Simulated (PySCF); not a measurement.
The same groups moved round the core (norbornane formyl+boryl). Gas-phase values, no solvent. One relaxed conformer stands for each flexible species; it need not be the lowest. Strings in code marks are SMILES.

The numbers are results of PBE0-D4/def2-TZVP // PBE0-D4/def2-SVP in PySCF, not measurements. Delta-SCF ions had no search for a lower state. Excitations are Tamm–Dancoff values on a coarser integration grid. The basis has no diffuse functions, so Rydberg states are missing or too high.

```
species                                  HOMO–LUMO gap (eV)  T1 excitation (TDA) (eV)  vertical ionisation energy (Delta-SCF) (eV)  S1 oscillator strength  S1 excitation (TDA) (eV)
---------------------------------------  ------------------  ------------------------  -------------------------------------------  ----------------------  ------------------------
`C1C[C@]2(C[C@@H]([C@@H]1C2)C=O)B`                     6.16                      3.71                                         9.41                   0.000                      4.37
`B[C@@]12CC[C@@H](C[C@@H]1C=O)C2`                      5.94                      3.70                                         9.41                   0.001                      4.33
`B[C@@H]1[C@@H]2CC[C@@H](C2)[C@@H]1C=O`                5.86                      3.64                                         9.30                   0.000                      4.30
`B[C@@H]1[C@H]2CC[C@]1(C=O)CC2`                        5.69                      3.62                                         9.31                   0.000                      4.25
`B[C@@H]1[C@@H]2CC[C@H]1[C@@H](C=O)C2`                 5.80                      3.65                                         9.37                   0.000                      4.30
`[C@@H]1([C@H]2C[C@](C=O)(CC2)C1)B`                    5.79                      3.64                                         9.34                   0.000                      4.30
```
